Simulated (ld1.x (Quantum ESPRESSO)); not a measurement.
**What the settings do to the RRKJ potential of curium (Cm)**

Base potential:

```
Element                 : curium (Cm)
Generator               : ld1.x (Quantum ESPRESSO) 7.5
Type                    : norm-conserving RRKJ (Kleinman–Bylander form)
Functional              : PBEsol
Relativity              : fully relativistic
Frozen core             : [Xe] 4f14 5d10
Valence charge          : 18
Reference configuration : 5f7 6s2 6p6 6d1 7s2 7p0
Partial waves           : 6p (bound): rc 2.85 bohr; 6d (bound): rc 3.40 bohr; 5f (bound): rc 0.90 bohr; 6s (bound): rc 1.90 bohr
Local potential         : the s channel
Core correction         : none
rho0                    : 0.005
```

Open shells are filled in proportion to 2j + 1 (rel_dist='average').

Occupied shells without a wave of their own: 7s. They enter only through the test configuration that unscreens the potential.

All-electron outer shells of the reference configuration (PBEsol, scalar-relativistic, ld1.x):

| shell | level (eV) | outermost node (bohr) | outermost maximum (bohr) |
| --- | --- | --- | --- |
| 5p | -247.39 | 0.38 | 0.65 |
| 5d | -120.98 | 0.40 | 0.73 |
| 6s | -56.11 | 0.72 | 1.23 |
| 6p | -25.98 | 0.82 | 1.49 |
| 5f | -6.81 | 0.40 | 0.91 |
| 7s | -4.56 | 1.60 | 3.23 |
| 6d | -2.03 | 0.98 | 2.25 |
| 7p | -1.08 | 2.06 | 4.76 |

Cutoffs, loose and tight: the cutoffs (Ry, on a coarse ladder) from which the occupation-weighted sum of valence levels, in a spherical-Bessel basis at the reference potential, stays within 10 and 1 mRy of its value at 400 Ry. They do not see the model core or the augmentation charge, which bear on the density cutoff. Test errors are all-electron minus pseudo excitation energies from the reference, over the configurations 5f7 6s2 6p6 6d1 7s1 7p0; 5f7 6s2 6p6 6d1 7s0 7p0; 5f7 6s2 6p6 6d0 7s0 7p0; 5f6 6s2 6p6 6d1 7s2 7p0; 5f7 6s2 6p6 6d1 7s1.5 7p0; 5f8 6s2 6p6 6d0 7s1 7p0; 5f7 6s2 6p6 6d0 7s2 7p1. A dash means not determined; rows that change the core or the reference have their own tests.

Cutoffs are not given where the Bessel-basis levels miss the radial ones by over 6 mRy, ghosts where they miss by over 20 mRy; a channel whose overlap is not positive is not tested.

On the changes marked as counting shells twice: ld1.x takes every shell without a wave as core, so the model core holds the marked electrons as well and exchange and correlation see them twice. This cancels in the reference configuration, but the file is broken for other ones, and its errors say nothing about a proper core correction.

| change | outcome | cutoff, loose | cutoff, tight | bound ghosts | largest test error (meV) |
| --- | --- | --- | --- | --- | --- |
| base | generated, misses its reference levels by 0.61 eV | – | – | not determined | -2607 |
| wave 6s (bound): rc 1.90 bohr becomes 6s (bound): rc 2.70 bohr | failed: run_pseudo: Errors in PS-KS equation | – | – | – | – |
| reference 5f7 6s2 6p6 6d1 7s1 7p1 | generated, misses its reference levels by 0.67 eV | – | – | not determined | -1486 |
| wave 6p (bound): rc 2.85 bohr becomes 6p (bound): rc 4.36 bohr | failed: the pseudo-atom did not reach self-consistency | – | – | – | – |
| local potential all-electron potential smoothed inside 3.20 bohr (lloc = -2) | generated, misses its reference levels by 0.89 eV | – | – | not determined | +3701 |
| all radii scaled by about 1.41 (s 2.68, p 4.02, d 4.78, f 1.26 bohr) | failed: run_pseudo: Errors in PS-KS equation | – | – | – | – |
| wave 5f (bound): rc 0.90 bohr becomes 5f (bound): rc 1.08 bohr | generated, misses its reference levels by 0.61 eV | – | – | not determined | -2606 |
| core correction a·sin(br)/r model core inside 0.48 bohr (7s counted twice) | generated, misses its reference levels by 0.61 eV | – | – | not determined | -3590 |

(1) What comes out with this change to the base: scalar-relativistic?

(2) What comes out with this change to the base: type ultrasoft; waves now 6s (bound): rcut 1.70, rcutus 1.90 bohr; 7s (bound): rcut 1.70, rcutus 1.90 bohr; 6p (bound): rcut 2.50, rcutus 2.85 bohr; 7p (bound): rcut 2.50, rcutus 2.85 bohr; 6d (bound): rcut 2.95, rcutus 3.40 bohr; 6d channel at 0.2 Ry: rcut 2.95, rcutus 3.40 bohr; 5f (bound): rcut 0.80, rcutus 0.90 bohr; 5f channel at 2.3 Ry: rcut 0.80, rcutus 0.90 bohr; local potential all-electron potential smoothed inside 0.75 bohr (lloc = -1); augmentation PSQ, radius 0.65 bohr; rho0 0?

(3) What comes out with this change to the base: functional PBE?

Answers

(1) outcome: generated, misses its reference levels by 0.62 eV; cutoff, loose: 180 Ry; cutoff, tight: 300 Ry; bound ghosts: none; largest test error (meV): -2704.

(2) outcome: failed: chargeps: negative rho. Cause: the spherical valence density built from the smooth waves and the augmentation charge turned negative at some radius.

(3) outcome: generated, misses its reference levels by 0.60 eV; bound ghosts: not determined; largest test error (meV): -2594.

Cost: 11 timed runs behind this (4 unconverged or failed) lasted 0.42 to 12 s of wall time each (median 4.9 s), on one thread (processor not recorded).
